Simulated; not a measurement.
Species: Xe I. Configuration: [Kr] 4d10 5s2 5p5.5 6p0.5 (fractional occupations, a model configuration). All-electron calculation, scalar-relativistic Kohn-Sham, SCAN, spin-polarised, spherical densities, finite nucleus; open shells are filled with parallel spins first (spin-orbit coupling, left out, can overturn this in heavy ions); meta-GGA in the generalised Kohn-Sham scheme; Fermi nuclear charge, rms radius 4.7859 fm. Program: a radial shooting solver on a logarithmic mesh with Libxc functionals.

Local quantities along the radius. ELF = 1/(1 + alpha^2) is the electron localisation function; alpha = (tau - tau_W)/tau_unif compares the Pauli kinetic energy density with that of the uniform gas (summed over spins). tau is taken from the large components.

```
   r/bohr * ELF (the largest magnitude, 0.999, reaches the edge; | marks zero)
 0.001521 |                                                      *
 0.002129 |                                                      *
 0.002979 |                                                      *
 0.004135 |                                                      *
 0.005787 |                                                      *
 0.008097 |                                                      *
  0.01124 |                                                     *
  0.01573 |                                                    *
  0.02201 |                                            *
  0.03056 |                        *
  0.04276 |                 *
  0.05983 |                               *
  0.08306 |                                        *
   0.1162 |                            *
   0.1626 |                  *
   0.2258 |                                    *
   0.3159 |                                      *
   0.4421 |          *
   0.6137 |                                  *
   0.8588 |                                       *
    1.192 |                 *
    1.668 |                         *
    2.334 |                                           *
    3.241 |                                *
    4.535 | *
    6.346 |*
    8.809 |           *
    12.33 |           *
    17.25 |  *
    23.95 *
```

On this mesh the ELF has minima near r = 0.043, 0.16, 0.44, 1.4, 5.4 bohr, which separate the shells, and maxima near 0.083 (0.75), 0.27 (0.76), 0.73 (0.77), 2.3 (0.80), 10 (0.25).

Self-consistent cycle (total energy in hartree, residual of the potential): 1: -7447.599529, 4e+00; 2: -7447.898064, 3e+00; 3: -7448.295069, 2e-01; 4: -7448.320437, 5e-02; 5: -7448.320634, 2e-02; 6: -7448.320490, 8e-03; 7: -7448.320531, 5e-03; 8: -7448.320568, 2e-03; 9: -7448.320557, 1e-03; 10: -7448.320563, 6e-04; 11: -7448.320565, 3e-04; 12: -7448.320564, 2e-04; 13: -7448.320564, 1e-04; 14: -7448.320564, 8e-05; 15: -7448.320563, 4e-05; 16: -7448.320564, 2e-05; 17: -7448.320564, 9e-06; 18: -7448.320564, 3e-06.

Time and hardware: the calculation behind this took 0.29 s of wall time on one thread (processor not recorded).
